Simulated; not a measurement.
Basis-set extrapolation for C₂H₄BP (`C#CBP`) (PBE0-D4/def2-TZVP geometry, frozen core, the Gaussian-basis code of the program). Multiplicity 1, RHF reference.

|  | def2-TZVPP | def2-QZVPP |
| --- | --- | --- |
| HF | -443.470075 | -443.484122 |
| MP2 correlation | -0.550976 | -0.588280 |
| CCSD(T) correlation | -0.619361 | not run |

Energies in hartree. Use E(X) = E(∞) + A·exp(−7.88·√X) for Hartree–Fock and E(X) = E(∞) + B·X^(−2.97) for correlation, with X = 3 and 4, and add CCSD(T) minus MP2 of the smaller set to the MP2 limit.

**Question.** What is the CCSD(T) energy at the basis-set limit?

**Answer.** HF limit: -443.484122 + (-0.014047) × 0.13774 = -443.48606. MP2 limit: -0.588280 + (-0.037304) × 0.74074 = -0.61591. Higher-order term: -0.619361 − (-0.550976) = -0.06839. Total: -444.17036 hartree, 212.5 kJ/mol below CCSD(T)/def2-TZVPP.

Wall-clock times of runs on this molecule (8 atoms): PBE0-D4/def2-TZVPP single point, 2.5 s; PBE0-D4/def2-TZVP vibrational analysis, 94 s. They ran on 2 threads of Arm Neoverse V1. The hosts were shared, so the times are rough. The program was a development build.
